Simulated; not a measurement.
The gradient vanishes at this geometry of MgHF (point group C∞v).

```xyz
3

Mg     0.0161     0.0000    -0.0008
H      1.7056     0.0000    -0.0359
F     -1.7217     0.0000     0.0366
```
Charge 0, spin multiplicity 1.

Task: Is this stationary point a minimum or a saddle point for Hartree-Fock/def2-TZVP, restricted? Give the evidence from the Hessian.

Result: Minimum. Harmonic wavenumbers (cm⁻¹): 338, 338, 751, 1713.
